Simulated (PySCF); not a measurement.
Atoms are numbered as in `[CH3:1][CH:2]1[CH2:3][CH2:4][B:5]([C:6]#[N:7])[CH2:8][CH2:9]1`. Hydrogens are named by the atom that carries them. Ha(C3), Ha(C4), Ha(C8), Ha(C9) are cis to C1 on the ring; Hb(C3), Hb(C4), Hb(C8), Hb(C9) are trans to C1 on the ring.

Relativity neglected, one computed conformer, one averaged value for each set of equivalent atoms, gas phase. Structure optimised with PBE0-D3(BJ)/def2-SVP; CAM-B3LYP/pcSseg-1 with gauge-including orbitals; PySCF.

References, each an isolated molecule treated in the same way: TMS for $^{13}$C (σref 182.45) and $^{1}$H (σref 31.33); BF3·OEt2 for $^{11}$B (σref 99.35); $^{15}$N (σref 267.29) vs NH3.

```json
{"atoms": "Ha(C3)/Ha(C9)", "nucleus": "$^{1}$H", "count": "2", "δ (ppm)": "0.92"}
{"atoms": "C6", "nucleus": "$^{13}$C", "count": "1", "δ (ppm)": "131.0"}
{"atoms": "C2", "nucleus": "$^{13}$C", "count": "1", "δ (ppm)": "34.8"}
{"atoms": "H(C2)", "nucleus": "$^{1}$H", "count": "1", "δ (ppm)": "?"}
{"atoms": "C1", "nucleus": "$^{13}$C", "count": "1", "δ (ppm)": "24.6"}
{"atoms": "C3/C9", "nucleus": "$^{13}$C", "count": "2", "δ (ppm)": "33.1"}
{"atoms": "N7", "nucleus": "$^{15}$N", "count": "1", "δ (ppm)": "389.9"}
{"atoms": "Hb(C4)/Hb(C8)", "nucleus": "$^{1}$H", "count": "2", "δ (ppm)": "0.84"}
{"atoms": "Ha(C4)/Ha(C8)", "nucleus": "$^{1}$H", "count": "2", "δ (ppm)": "1.93"}
{"atoms": "C4/C8", "nucleus": "$^{13}$C", "count": "2", "δ (ppm)": "30.5"}
{"atoms": "Hb(C3)/Hb(C9)", "nucleus": "$^{1}$H", "count": "2", "δ (ppm)": "?"}
{"atoms": "B5", "nucleus": "$^{11}$B", "count": "1", "δ (ppm)": "?"}
{"atoms": "H(C1)", "nucleus": "$^{1}$H", "count": "3", "δ (ppm)": "?"}
```

Question: Complete the table.

Answer: 
- Hb(C3)/Hb(C9): 1.67 ppm, hydrogen on an sp3 CH2 in a ring
- H(C2): 1.13 ppm, hydrogen on an sp3 CH in a ring; far from electronegative atoms and π systems
- H(C1): 1.05 ppm, hydrogen on a methyl carbon; far from electronegative atoms and π systems
- B5: 77.6 ppm, boron bonded to 3 C, in a 6-membered ring

A carbon bonded to boron is broadened by the quadrupolar boron nucleus and is often missing from a measured spectrum. Shifts are as computed, not scaled to solution data. Of 1211 compounds with measured shifts, 218 miss one by over three times the rms of a fit or turn the order of signals round; such compounds aren't used in these exercises. Experimental scales use liquid or dissolved standards, which lie at an offset from isolated NH3 (liquid NH3: subtract about 20 ppm). Unscaled 15N shifts of sp2 nitrogen come out 20 to 40 ppm too high even then.

Run time: the CAM-B3LYP/pcSseg-1 NMR shielding run behind this (21 atoms in its input) needed 37 s on one thread of Intel Xeon 6975P-C, with a peak memory of 1.2 GiB. The host was shared, so the time is rough.
